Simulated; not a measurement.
Reactions of C2H7ClSSi (`C[Si](C)(S)Cl`).

Isolated molecules relaxed with PBE0-D4/def2-TZVP; ΔE leaves out vibrations. CBS: MP2 limit from def2 TZ/QZ plus the TZ coupled-cluster correction, frozen cores. This one scheme is used for every species. No spin–orbit coupling; open shells (•) take unrestricted orbitals. Each species was taken in one conformer, which may not be the lowest.

Task: Order these by ΔE at CCSD(T)/CBS, lowest first. (Best estimate.)
A. `C[Si](C)(S)Cl` → `[SH]`• + `C[Si](C)Cl`•
B. `C[Si](C)(S)Cl` + acetylene → `C#C[Si](C)(C)Cl` + H₂S
C. `C[Si](C)(S)Cl` → ethane + `S[Si]Cl`
D. `C[Si](C)(S)Cl` + NH₃ → `C[Si](N)(S)Cl` + CH₄
E. `C[Si](C)(S)Cl` + H₂O → `C[Si](C)(O)Cl` + H₂S

Result: D (-0.65 eV), E (-0.42 eV), B (+0.24 eV), C (+2.06 eV), A (+4.19 eV).

Largest T1 diagnostic: 0.014, for `S[Si]Cl`.

Wall times of runs on species here: PBE0-D4/def2-TZVP vibrational analysis (11 runs), 0.8 s to 3 min each. They ran on 2 to 4 threads of various AMD EPYC and Arm Neoverse processors (where recorded). Some shared hosts; development build.
